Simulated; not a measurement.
Relaxation of Si(Me)3(Vi) (multiplicity 3). Method: PBE/def2-SVP, unrestricted.

Input:
```yaml
crystal:
  periodic: [false, false, false]
  atoms:
    - { symbol: C, position_ang: [2.1833, -0.8958, 1.0989] }
    - { symbol: C, position_ang: [1.5597, 0.1896, 0.5704] }
    - { symbol: Si, position_ang: [-0.1889, 0.1501, -0.1184] }
    - { symbol: C, position_ang: [-0.6154, 1.9258, -0.6939] }
    - { symbol: C, position_ang: [-1.4171, -0.3883, 1.2457] }
    - { symbol: C, position_ang: [-0.2654, -1.0163, -1.6017] }
    - { symbol: H, position_ang: [3.1921, -0.8112, 1.4743] }
    - { symbol: H, position_ang: [1.7045, -1.836, 1.1145] }
    - { symbol: H, position_ang: [2.0682, 1.1586, 0.575] }
    - { symbol: H, position_ang: [-1.6264, 1.9612, -1.1114] }
    - { symbol: H, position_ang: [0.0226, 2.2811, -1.4718] }
    - { symbol: H, position_ang: [-0.5798, 2.6586, 0.0966] }
    - { symbol: H, position_ang: [-1.4157, 0.2451, 2.1048] }
    - { symbol: H, position_ang: [-2.4663, -0.3959, 0.8579] }
    - { symbol: H, position_ang: [-1.2245, -1.3807, 1.5688] }
    - { symbol: H, position_ang: [0.388, -0.7515, -2.3393] }
    - { symbol: H, position_ang: [-0.0521, -2.0481, -1.3087] }
    - { symbol: H, position_ang: [-1.2668, -1.0464, -2.0618] }
basis:
  gaussian: { orbitals: def2-SVP }
hamiltonian:
  xc: pbe
magnetization:
  spin_polarized: true
  initial_magnetization: 2
relax:
  f_tol: 0.004
  max_steps: 150
  escape_saddle: false
```

Output:

```
[...]
integrals: 0.10 GiB planned
1682 factors; their error is unknown
mean field: 0.71 GiB planned
mean field -13238.01386113 eV, -486.4880363485 hartree, gradient 2.3e-5 eV, S^2 2.003815; 0 other end points of the search recorded, 0 dependent functions left out
the calculation of the forces begins
reference -13238.01390304 eV, -486.4880378885 hartree; 29, 27 occupied and 119, 121 virtual orbitals, 1682 factors
relax step  13: F+E_penalty+E_count = -13238.01386113 eV  Δ(F+E_penalty+E_count) = -5.158e-4 eV  max|allowed force component| = 8.540e-3 eV/Å  Δτ_max = 0.0296 Å  (31 SCF iters, accepted)
these checks for a lower state are left out or cut short: starts, cluster_reference, orbital_swaps, neighbouring_geometries, increment
integrals: 0.10 GiB planned
1682 factors; their error is unknown
mean field: 0.71 GiB planned
mean field -13238.01426745 eV, -486.4880512805 hartree, gradient 2.4e-5 eV, S^2 2.003816; 0 other end points of the search recorded, 0 dependent functions left out
the calculation of the forces begins
reference -13238.01430936 eV, -486.4880528205 hartree; 29, 27 occupied and 119, 121 virtual orbitals, 1682 factors
relax step  14: F+E_penalty+E_count = -13238.01426745 eV  Δ(F+E_penalty+E_count) = -4.063e-4 eV  max|allowed force component| = 3.295e-2 eV/Å  Δτ_max = 0.0572 Å  (30 SCF iters, accepted)
these checks for a lower state are left out or cut short: starts, cluster_reference, orbital_swaps, neighbouring_geometries, increment
integrals: 0.10 GiB planned
1682 factors; their error is unknown
mean field: 0.71 GiB planned
mean field -13238.01452799 eV, -486.4880608551 hartree, gradient 2.3e-5 eV, S^2 2.003819; 0 other end points of the search recorded, 0 dependent functions left out
the calculation of the forces begins
reference -13238.01456990 eV, -486.4880623953 hartree; 29, 27 occupied and 119, 121 virtual orbitals, 1682 factors
relax step  15: F+E_penalty+E_count = -13238.01452799 eV  Δ(F+E_penalty+E_count) = -2.605e-4 eV  max|allowed force component| = 3.144e-2 eV/Å  Δτ_max = 0.0419 Å  (31 SCF iters, accepted)
these checks for a lower state are left out or cut short: starts, cluster_reference, orbital_swaps, neighbouring_geometries, increment
integrals: 0.10 GiB planned
1682 factors; their error is unknown
mean field: 0.71 GiB planned
mean field evaluation 128: about -13238.0974 eV, gradient 1.5e-2 eV
mean field -13238.01479543 eV, -486.4880706834 hartree, gradient 2.3e-5 eV, S^2 2.003826; 0 other end points of the search recorded, 0 dependent functions left out
the calculation of the forces begins
reference -13238.01483735 eV, -486.4880722238 hartree; 29, 27 occupied and 119, 121 virtual orbitals, 1682 factors
relax step  16: F+E_penalty+E_count = -13238.01479543 eV  Δ(F+E_penalty+E_count) = -2.674e-4 eV  max|allowed force component| = 3.985e-2 eV/Å  Δτ_max = 0.0505 Å  (30 SCF iters, accepted)
these checks for a lower state are left out or cut short: starts, cluster_reference, orbital_swaps, neighbouring_geometries, increment
integrals: 0.10 GiB planned
1682 factors; their error is unknown
mean field: 0.71 GiB planned
mean field -13238.01493651 eV, -486.4880758679 hartree, gradient 2.2e-5 eV, S^2 2.003824; 0 other end points of the search recorded, 0 dependent functions left out
the calculation of the forces begins
reference -13238.01497841 eV, -486.4880774079 hartree; 29, 27 occupied and 119, 121 virtual orbitals, 1682 factors
relax step  17: F+E_penalty+E_count = -13238.01493651 eV  Δ(F+E_penalty+E_count) = -1.411e-4 eV  max|allowed force component| = 2.782e-2 eV/Å  Δτ_max = 0.0216 Å  (31 SCF iters, accepted)
these checks for a lower state are left out or cut short: starts, cluster_reference, orbital_swaps, neighbouring_geometries, increment
integrals: 0.10 GiB planned
1682 factors; their error is unknown
mean field: 0.71 GiB planned
mean field -13238.01501128 eV, -486.4880786155 hartree, gradient 2.2e-5 eV, S^2 2.003820; 0 other end points of the search recorded, 0 dependent functions left out
the calculation of the forces begins
reference -13238.01505317 eV, -486.4880801552 hartree; 29, 27 occupied and 119, 121 virtual orbitals, 1682 factors
relax step  18: F+E_penalty+E_count = -13238.01501128 eV  Δ(F+E_penalty+E_count) = -7.477e-5 eV  max|allowed force component| = 6.311e-3 eV/Å  Δτ_max = 0.0219 Å  (31 SCF iters, accepted)
these checks for a lower state are left out or cut short: starts, cluster_reference, orbital_swaps, neighbouring_geometries, increment
integrals: 0.10 GiB planned
1682 factors; their error is unknown
mean field: 0.71 GiB planned
mean field -13238.01499008 eV, -486.4880778368 hartree, gradient 2.3e-5 eV, S^2 2.003821; 0 other end points of the search recorded, 0 dependent functions left out
the calculation of the forces begins
reference -13238.01503196 eV, -486.4880793758 hartree; 29, 27 occupied and 119, 121 virtual orbitals, 1682 factors
relax step  19: F+E_penalty+E_count = -13238.01499008 eV  Δ(F+E_penalty+E_count) = +2.119e-5 eV  max|allowed force component| = 7.630e-3 eV/Å  Δτ_max = 0.0246 Å  (31 SCF iters, rejected (line search))
these checks for a lower state are left out or cut short: starts, cluster_reference, orbital_swaps, neighbouring_geometries, increment
integrals: 0.10 GiB planned
1682 factors; their error is unknown
mean field: 0.71 GiB planned
mean field evaluation 160: about -13238.0150 eV, gradient 1.5e-5 eV
mean field -13238.01502817 eV, -486.4880792363 hartree, gradient 1.5e-5 eV, S^2 2.003821; 0 other end points of the search recorded, 0 dependent functions left out
the calculation of the forces begins
reference -13238.01507005 eV, -486.4880807755 hartree; 29, 27 occupied and 119, 121 virtual orbitals, 1682 factors
relax step  20: F+E_penalty+E_count = -13238.01502817 eV  Δ(F+E_penalty+E_count) = -1.689e-5 eV  max|allowed force component| = 4.931e-3 eV/Å  Δτ_max = 0.0122 Å  (25 SCF iters, accepted)
these checks for a lower state are left out or cut short: starts, cluster_reference, orbital_swaps, neighbouring_geometries, increment
integrals: 0.10 GiB planned
1682 factors; their error is unknown
mean field: 0.71 GiB planned
mean field -13238.01503508 eV, -486.4880794904 hartree, gradient 1.9e-5 eV, S^2 2.003821; 0 other end points of the search recorded, 0 dependent functions left out
the calculation of the forces begins
reference -13238.01507697 eV, -486.4880810296 hartree; 29, 27 occupied and 119, 121 virtual orbitals, 1682 factors
relax step  21: F+E_penalty+E_count = -13238.01503508 eV  Δ(F+E_penalty+E_count) = -6.916e-6 eV  max|allowed force component| = 2.618e-3 eV/Å  Δτ_max = 0.0076 Å  (25 SCF iters, accepted)
integrals: 0.10 GiB planned
1682 factors; their error is unknown
mean field: 0.71 GiB planned
mean field -13238.01503508 eV, -486.4880794904 hartree, gradient 2.1e-5 eV, S^2 2.003821; 1 other end points of the search recorded, 0 dependent functions left out
the calculation of the forces begins
reference -13238.01507697 eV, -486.4880810296 hartree; 29, 27 occupied and 119, 121 virtual orbitals, 1682 factors
Total energy: -13238.01507697 eV, -486.4880810296 hartree
Atom 0 at     2.172811    -0.948021     1.157432 Å, force     0.000126     0.000439    -0.002124 eV/Å
Atom 1 at     1.518924     0.229985     0.634104 Å, force     0.001362    -0.001758     0.002618 eV/Å
Atom 2 at    -0.206960     0.203228    -0.132475 Å, force     0.000031     0.000581     0.000707 eV/Å
Atom 3 at    -0.660784     1.959446    -0.682693 Å, force    -0.000202    -0.000079    -0.000517 eV/Å
Atom 4 at    -1.455713    -0.429646     1.151953 Å, force    -0.000197    -0.000212    -0.000143 eV/Å
Atom 5 at    -0.215250    -0.978257    -1.620249 Å, force     0.000013    -0.000011     0.000002 eV/Å
Atom 6 at     2.813278    -1.593700     0.526286 Å, force    -0.000203     0.001432     0.001431 eV/Å
Atom 7 at     2.060019    -1.262840     2.212667 Å, force    -0.000729    -0.000122    -0.000633 eV/Å
Atom 8 at     2.048890     1.209110     0.680199 Å, force    -0.000249    -0.000415    -0.001543 eV/Å
Atom 9 at    -1.671955     1.985486    -1.139163 Å, force     0.000058     0.000036    -0.000035 eV/Å
Atom 10 at     0.059279     2.342248    -1.435098 Å, force     0.000034     0.000097     0.000109 eV/Å
Atom 11 at    -0.660068     2.661378     0.176629 Å, force    -0.000048    -0.000161     0.000121 eV/Å
Atom 12 at    -1.513850     0.248826     2.027453 Å, force     0.000109     0.000080     0.000078 eV/Å
Atom 13 at    -2.471500    -0.509021     0.711067 Å, force    -0.000112     0.000008     0.000059 eV/Å
Atom 14 at    -1.163446    -1.435019     1.518991 Å, force     0.000070    -0.000038    -0.000030 eV/Å
Atom 15 at     0.473689    -0.629970    -2.416659 Å, force     0.000152    -0.000070    -0.000094 eV/Å
Atom 16 at     0.105315    -1.995101    -1.313349 Å, force    -0.000091    -0.000033     0.000075 eV/Å
Atom 17 at    -1.232679    -1.058232    -2.057194 Å, force    -0.000126     0.000227    -0.000081 eV/Å
Dipole moment:    -0.050917     0.015114    -0.025620 e Å
```

Vibrations at the relaxed geometry, end of the output:

```
Atom 11 at    -0.660068     2.661378     0.176629 Å, force    -0.000038    -0.000108     0.000079 eV/Å
Atom 12 at    -1.513850     0.248825     2.027453 Å, force     0.000054     0.000101     0.000117 eV/Å
Atom 13 at    -2.471500    -0.509021     0.711067 Å, force    -0.000172     0.000068     0.000160 eV/Å
Atom 14 at    -1.163446    -1.435019     1.518990 Å, force     0.000007    -0.000131    -0.000098 eV/Å
Atom 15 at     0.473689    -0.629970    -2.416659 Å, force     0.000135     0.000017    -0.000065 eV/Å
Atom 16 at     0.105315    -1.995101    -1.313349 Å, force    -0.000306    -0.000242    -0.000159 eV/Å
Atom 17 at    -1.232679    -1.058232    -2.057194 Å, force    -0.000131     0.000252    -0.000074 eV/Å
Dipole moment:    -0.050919     0.015112    -0.025630 e Å
Vibrations: 44.21 124.36 144.05 156.37 167.72 170.16 191.31 201.44 217.41 302.40 349.38 411.01 571.13 652.21 655.65 659.86 670.68 672.80 727.58 737.75 822.42 825.33 841.66 868.46 1054.30 1184.83 1203.44 1206.93 1216.33 1348.48 1372.64 1378.93 1379.04 1385.84 1387.00 1396.59 2963.67 2968.59 2969.18 2970.78 3015.77 3065.62 3066.68 3068.27 3069.83 3072.76 3072.81 3100.46 cm⁻¹, zero-point energy 3.911957 eV
```

Outcome: the intended bonds are there, in a shape that is tetrahedral; minimum. At this level the state lies 59.7 kcal/mol above the end found at multiplicity 1. <S²> = 2.00. Bonds are judged by distance (1.2 times the sum of covalent radii, 1.32 for bridging hydrogen, 1.5 where pieces are held stiffly; atoms across a flat four-ring of two O, N, S or halogen bridges, and doubly bridged s-block atoms, are not joined).
